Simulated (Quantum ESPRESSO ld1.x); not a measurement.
Problem. Species: the polonium ion Po20+. Configuration: [Kr] 4d10 4f14 5s2 5p2. Calculated with ld1.x of Quantum ESPRESSO 7.5: Dirac Kohn-Sham, BLYP, spin-unpolarised, spherical densities, point nucleus; open shells are shared between the two j in proportion to 2j + 1. Some entries of the table are withheld. Estimate them.

| orbital | occ. | eigenvalue (hartree) | r(max) (bohr) |
|---|---|---|---|
| 1s1/2 | 2 | -3439.81 | 0.0094 |
| 2s1/2 | 2 | -634.457 | (1) |
| 2p1/2 | 2 | -610.509 | 0.041 |
| 2p3/2 | 4 | -520.147 | 0.048 |
| 3s1/2 | 2 | (2) | 0.157 |
| 3p1/2 | 2 | -155.908 | (3) |
| 3p3/2 | 4 | -135.571 | (4) |
| 3d3/2 | 4 | -117.974 | 0.125 |
| 3d5/2 | 6 | -113.674 | 0.129 |
| 4s1/2 | 2 | -51.4145 | 0.348 |
| 4p1/2 | 2 | -46.6838 | 0.345 |
| 4p3/2 | 4 | -41.5819 | 0.377 |
| 4d3/2 | 4 | -33.9038 | 0.368 |
| 4d5/2 | 6 | -32.9414 | 0.377 |
| 4f5/2 | 6 | -22.9224 | 0.329 |
| 4f7/2 | 8 | -22.6896 | 0.332 |
| 5s1/2 | 2 | (5) | 0.727 |
| 5p1/2 | 0.666667 | -19.6913 | (6) |
| 5p3/2 | 1.33333 | -18.3373 | (7) |

Solution. 
(1) 2s1/2 r(max) (bohr): 0.055
(2) 3s1/2 eigenvalue (hartree): -166.717
(3) 3p1/2 r(max) (bohr): 0.146
(4) 3p3/2 r(max) (bohr): 0.162
(5) 5s1/2 eigenvalue (hartree): -21.5373
(6) 5p1/2 r(max) (bohr): 0.745
(7) 5p3/2 r(max) (bohr): 0.807

Run time: the run behind this took 1.2 s of wall time on one thread (processor not recorded).
